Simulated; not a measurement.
Reactions of H7NOSi2 (`O[SiH2]N[SiH3]`).

Isolated molecules relaxed with PBE0-D4/def2-TZVP; ΔE leaves out vibrations. CCSD(T)/CBS is the MP2 limit (def2-TZVPP, def2-QZVPP) plus CCSD(T) − MP2 in def2-TZVPP, frozen cores. This one scheme is used for every species, atoms too. DFT in def2-TZVPP. Open shells (•) are unrestricted, without spin–orbit coupling. Spin–orbit coupling would lower the free atoms: a little for O, Si. For Br, Ga outer-core shells are correlated without core-valence functions, so the limit isn't a true one: a few kJ/mol of doubt a bond, and 10 to 20 or more in all where bonds break to atoms. Scalar relativity is left out up to krypton. Each species was taken in one conformer, which may not be the lowest. Close contacts that the SMILES don't draw, and that count in the energies: Ga···Cl 2.78 Å in `Cl[SiH2][CH2][GaH2]`; Ga···O 2.24 Å in `O[SiH2][CH2][GaH2]`.

```
                                                                           reaction  PBE-D4 (kJ/mol)
                                          `O[SiH2]N[SiH3]` → 7 H• + N• + O• + 2 Si•             3685
                                      `O[SiH2]N[SiH3]` → `[NH][SiH3]`• + `O[SiH2]`•              474
`O[SiH2]N[SiH3]` + `Cl[SiH2][CH2][GaH2]` → `O[SiH2][CH2][GaH2]` + `[SiH3]N[SiH2]Cl`               -4
                                      `O[SiH2]N[SiH3]` → `[NH][SiH2]O`• + `[SiH3]`•              453
                                    `O[SiH2]N[SiH3]` + H₂S → `[SiH3]N[SiH2]S` + H₂O               28
                                            `O[SiH2]N[SiH3]` → `N[SiH3]` + `O[SiH]`              249
                                   `O[SiH2]N[SiH3]` + HCl → `[SiH3]N[SiH2]Cl` + H₂O               -9
                                `O[SiH2]N[SiH3]` + CH₃NH₂ → `CN[SiH2]O` + `N[SiH3]`                8
                        `O[SiH2]N[SiH3]` + `N=C(N)S` → `N=C(S)N[SiH2]O` + `N[SiH3]`               19
                                   `O[SiH2]N[SiH3]` + HBr → `[SiH3]N[SiH2]Br` + H₂O               -6
```

Question: Give the CCSD(T)/CBS values in the same order. (An estimate is asked.)

Answer: the program gave: 3717, 510, -7, 484, 37, 263, -6, 11, 18, -4 kJ/mol.

Largest T1 diagnostic: 0.016, for `O[SiH]`.

Wall times of runs on species here (2 to 12 atoms): PBE0-D4/def2-TZVPP single point (20 runs), 0.2 to 5.5 s each on 2 to 4 threads, plus one NVIDIA H100 GPU for one of the runs; CCSD(T)/def2-TZVPP single point (20 runs), 0.25 s to 5.7 min each on 2 to 4 threads, plus one NVIDIA H100 GPU for 2 of the runs; PBE0-D4/def2-TZVP relaxation (20 runs), 0.6 to 42 s each on 2 to 4 threads, plus one NVIDIA H100 GPU for 2 of the runs; PBE0-D4/def2-TZVP vibrational analysis (16 runs), 0.8 s to 2.4 min each on 2 to 4 threads, plus one NVIDIA H100 GPU for one of the runs. They ran on various AMD EPYC, Arm Neoverse and Intel Xeon processors (where recorded). Some hosts and some GPUs were shared, and the program was a development build.
